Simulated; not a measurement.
Reactions of `F[SiH2][BH][SnH3]`.

Calculated with an electronic-structure code (gas phase, PBE0-D4/def2-TZVP geometries, no zero-point term in ΔE). CCSD(T)/CBS adds triple-zeta CCSD(T) − MP2 to the extrapolated MP2 energy (def2 sets, frozen cores). This one scheme is used for every species. Elements past krypton have def2 core potentials. For Sn outer-core shells are correlated without core-valence functions, which leaves a few kJ/mol of doubt a bond. Each species was taken in one conformer, which may not be the lowest.

(1) Order these by ΔE at CCSD(T)/CBS, lowest first. (Best estimate.)
A. `F[SiH2][BH][SnH3]` + `C#CC` → `CC#[C][SnH3]` + `B[SiH2]F`
B. `F[SiH2][BH][SnH3]` + `[AlH2][SH]` → `[AlH2][S][SnH3]` + `B[SiH2]F`
C. `F[SiH2][BH][SnH3]` + `C[SiH2]N` → `C[SiH2][NH][SnH3]` + `B[SiH2]F`
D. `F[SiH2][BH][SnH3]` + `N=C=O` → `O=C=[N][SnH3]` + `B[SiH2]F`

Largest T1 diagnostic: 0.018, for `N=C=O`.

Results:

(1) B (-65.2 kJ/mol), D (-43.4 kJ/mol), A (-13.2 kJ/mol), C (-3.3 kJ/mol).

Wall times of runs on species here: PBE0-D4/def2-TZVP vibrational analysis (8 runs), 16 s to 2.3 min each. They ran on 2 to 4 threads of various Arm Neoverse and Intel Xeon processors (where recorded). Some shared hosts; development build.
